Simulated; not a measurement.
A set of 12 reactions (redistribution), with CCSD(T)/CBS values in kJ/mol:

```
                                                                                 reaction     ΔE
                               `COB[SiH2][SiH3]` + `[AuH]` → `B[SiH2][SiH3]` + `C[O][Au]`  276.3
                      `O=C(O)C[SiH2]F` + `[GeH3][Br]` → `O=C(O)C[SiH3]` + `[F][GeH2][Br]`   80.8
                 `BN[SiH2]C=C` + `[F][Al]([F])[Cl]` → `BN[SiH2]Cl` + `C=[CH][Al]([F])[F]`   40.0
           `C=C[SiH](O)Cl` + `Cl[SiH2][S][GeH3]` → `C=C[SiH](Cl)S[SiH2]Cl` + `[OH][GeH3]`   60.1
                              `CO[SiH](F)OC` + `NC[SiH2]F` → `CO[SiH](N)F` + `COC[SiH2]F`   58.5
                          `N[BH][SbH2]` + `S=[CH][GeH3]` → `N[BH][GeH3]` + `S=[CH][SbH2]`   14.3
`F[SiH2]N[Si](F)(Cl)Cl` + `O[SiH2][SiH2]Cl` → `O[SiH2][Si](F)(Cl)Cl` + `F[SiH2]N[SiH2]Cl`    9.0
          `[CH3][In]([F])[O][SiH3]` + `COB(S)OC` → `COB(S)O[SiH3]` + `C[O][In]([CH3])[F]`   22.6
                                      `COB[SiH2][SiH3]` + `BC` → `[SiH3][SiH3]` + `CBBOC`   12.7
                            `CNBB(O)S` + `[SiH3][SiH2]Br` → `OB(S)[SiH2][SiH3]` + `CNBBr`    3.1
        `[SiH3][SiH2]SCS` + `[SiH3][CH2][GaH2]` → `[SiH3][SiH2][CH2][GaH2]` + `[SiH3]SCS`    3.0
                        `BN([SiH3])[SiH2]C` + `BC(O)CC` → `BCC(B)O` + `C[SiH2]N(C)[SiH3]`  184.8
```

Gas-phase electronic energies from the program, PBE0-D4/def2-TZVP geometries. CCSD(T)/CBS is the MP2 limit (def2-TZVPP, def2-QZVPP) plus CCSD(T) − MP2 in def2-TZVPP, frozen cores. This one scheme is used for every species. DFT in def2-TZVPP. B3LYP here is the variant with VWN-RPA as its local correlation; programs differ in this. def2 core potentials past Kr. For Au, Br, Ga, Ge, In, Sb outer-core shells are correlated without core-valence functions, which leaves a few kJ/mol of doubt a bond. Scalar relativity is left out up to krypton. One conformer a species, not always the lowest. Close contacts that the SMILES don't draw, and that count in the energies: O···B 1.67 Å in `BC(O)CC`.

**Question.** Give the mean, mean absolute and largest difference (level minus CCSD(T)/CBS, kJ/mol) for: r2SCAN-D4, PBE0-D4, B3LYP-D4, ωB97M-V, B2PLYP, PBE0, B3LYP, HF/def2-TZVPP, MP2/def2-TZVPP, SCS-MP2/def2-TZVPP, CCSD(T)/def2-TZVPP, MP2/def2-QZVPP, HF/CBS(def2), CCSD/CBS(def2). (Estimate.)

**Answer.** Computed: 
| level | mean | mean absolute | largest |
| --- | --- | --- | --- |
| r2SCAN-D4 | -2.5 | 3.4 | -9.7 |
| PBE0-D4 | -2.4 | 2.7 | -5.6 |
| B3LYP-D4 | -3.8 | 4.0 | -9.0 |
| ωB97M-V | -1.1 | 1.8 | -4.7 |
| B2PLYP | -1.8 | 2.5 | -6.8 |
| PBE0 | -2.0 | 2.6 | -5.4 |
| B3LYP | -3.1 | 4.8 | -9.1 |
| HF/def2-TZVPP | -0.8 | 7.8 | -28.4 |
| MP2/def2-TZVPP | 1.3 | 3.3 | 10.6 |
| SCS-MP2/def2-TZVPP | 0.0 | 1.9 | -4.1 |
| CCSD(T)/def2-TZVPP | -0.4 | 1.4 | -4.0 |
| MP2/def2-QZVPP | 1.6 | 2.8 | 11.3 |
| HF/CBS(def2) | -0.8 | 8.3 | -29.2 |
| CCSD/CBS(def2) | 0.5 | 1.9 | -5.6 |

The largest T1 diagnostic in the set is 0.033, for `C[O][Au]` (customary mark 0.02).

CCSD(T)/CBS is a level of theory with its own doubt, and the functionals carry their triple-zeta basis error, so these figures describe this set and don't rank the functionals.

Wall-clock times of runs on species here (2 to 16 atoms): PBE0-D4/def2-TZVPP single point (47 runs), 0.4 to 13 s each on 2 to 4 threads, plus one NVIDIA H100 GPU for 6 of the runs; r2SCAN-D4/def2-TZVPP single point (47 runs), 0.75 to 14 s each on 2 to 4 threads, plus one NVIDIA H100 GPU for 6 of the runs; wB97M-V/def2-TZVPP single point (47 runs), 1.3 to 37 s each on 2 to 4 threads, plus one NVIDIA H100 GPU for 6 of the runs; MP2/def2-QZVPP single point (43 runs), 3.6 to 50 s each on 2 to 4 threads, plus one NVIDIA H100 GPU for 8 of the runs; PBE0-D4/def2-TZVP relaxation (47 runs), 2.2 s to 2.7 min each on 2 to 4 threads, plus one NVIDIA H100 GPU for 8 of the runs; PBE0-D4/def2-TZVP vibrational analysis (35 runs), 6.5 s to 5 min each on 2 to 4 threads, plus one NVIDIA H100 GPU for 4 of the runs. They ran on various AMD EPYC, Arm Neoverse and Intel Xeon processors (where recorded). Some hosts and some GPUs were shared, and the program was a development build.
